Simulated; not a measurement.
Gas-phase electronic energies from the program, PBE0-D4/def2-TZVP geometries. CBS: MP2 limit from def2 TZ/QZ plus the TZ coupled-cluster correction, frozen cores. This one scheme is used for every species. DFT in def2-TZVPP. B3LYP here is the variant with VWN-RPA as its local correlation; programs differ in this. For Ge outer-core shells are correlated without core-valence functions, which leaves a few kJ/mol of doubt a bond. Scalar relativity is left out up to krypton. One conformer a species, not always the lowest.

Reaction (formal exchange of groups at a Ge–O bond): `C#C[O][GeH2][SiH3]` + `O=CC=O` → `O=[CH][GeH2][SiH3]` + `C#COC=O`

`C#C[O][GeH2][SiH3]`:

```xyz
11

C     0.804    2.368    0.156
C     0.306    1.679   -0.696
O    -0.225    0.936   -1.598
Ge   -0.640   -0.795   -1.123
Si    0.045   -1.091    1.143
H     1.245    3.008    0.880
H    -2.153   -0.890   -1.376
H     0.113   -1.643   -2.161
H     1.508   -0.890    1.266
H    -0.712   -0.179    2.031
H    -0.291   -2.502    1.478
```

`O=CC=O`:

Cartesian coordinates in Å:
```
O -0.563 1.143 1.157
C -0.356 0.667 0.078
C 0.356 -0.666 -0.078
O 0.563 -1.143 -1.157
H -0.658 1.146 -0.874
H 0.658 -1.146 0.875
```

`O=[CH][GeH2][SiH3]`:

Z-matrix (Å, degrees):
```
Ge
C 1 2.009
Si 1 2.382 2 108.8
H 1 1.535 2 108.1 3 121.5
H 1 1.541 2 107.9 3 -119.5
O 2 1.198 1 122.9 3 -94.8
H 2 1.116 1 117.0 3 83.9
H 3 1.487 1 109.3 2 -57.2
H 3 1.485 1 109.5 2 62.4
H 3 1.486 1 110.2 2 -177.1
```

`C#COC=O`:

Cartesian coordinates in Å:
```
C -1.860 -0.487 -0.138
C -0.831 -0.011 0.239
O 0.254 0.543 0.712
C 1.436 0.327 0.036
O 1.549 -0.323 -0.944
H -2.770 -0.915 -0.483
H 2.222 0.865 0.577
```

| level | ΔE (kJ/mol) | difference from CCSD(T)/CBS |
| --- | --- | --- |
| PBE0-D4 | 36.7 | -9.6 |
| B3LYP-D4 | 41.6 | -4.7 |
| PBE | 24.5 | -21.8 |
| PBE0 | 34.2 | -12.1 |
| B3LYP | 37.2 | -9.1 |
| SCS-MP2/def2-TZVPP | 51.9 | 5.6 |
| SCS-MP2/def2-QZVPP | 52.6 | 6.3 |
| HF/CBS(def2) | 59.8 | 13.5 |
| MP2/CBS(def2) | 48.4 | 2.1 |
| CCSD/CBS(def2) | 48.5 | 2.2 |
| CCSD(T)/CBS | 46.3 | 0 |

Largest T1 diagnostic among the species: 0.016.

From PBE to PBE0 (25 % exact exchange), in def2-TZVPP and without D4, ΔE moves by +9.7 kJ/mol. In def2-TZVPP, CCSD(T) changes the Hartree–Fock value by −12.7 kJ/mol (the triples alone add −2.2 kJ/mol) and MP2 changes it by −10.6 kJ/mol. The D4 term adds +4.4 kJ/mol with B3LYP and +2.4 kJ/mol with PBE0; it sums over pairs of atoms, weighted by their polarisabilities, and B3LYP, whose exchange is more repulsive, gets the larger term.

CCSD(T)/CBS has its own doubt, a few kJ/mol and more with outer-core shells, so smaller differences from it don't rank the levels.

Wall-clock times of runs on species here (6 to 11 atoms): PBE0-D4/def2-TZVPP single point (4 runs), 0.45 to 4.6 s each on 2 to 4 threads; B3LYP-D4/def2-TZVPP single point (4 runs), 0.6 to 7.5 s each on 2 to 4 threads; MP2/def2-QZVPP single point (2 runs), 21 to 34 s each on 4 threads; CCSD(T)/def2-TZVPP single point (4 runs), 4 s to 5.3 min each on 2 to 4 threads, plus one NVIDIA H100 GPU for one of the runs; CCSD(T)/def2-QZVPP single point (2 runs), 11 s to 2.5 min each on 2 to 4 threads, plus one NVIDIA H100 GPU for one of the runs; PBE0-D4/def2-TZVP vibrational analysis (2 runs), 13 s to 4 min each on 4 threads. They ran on various Arm Neoverse and Intel Xeon processors (where recorded). Some hosts and some GPUs were shared, and the program was a development build.
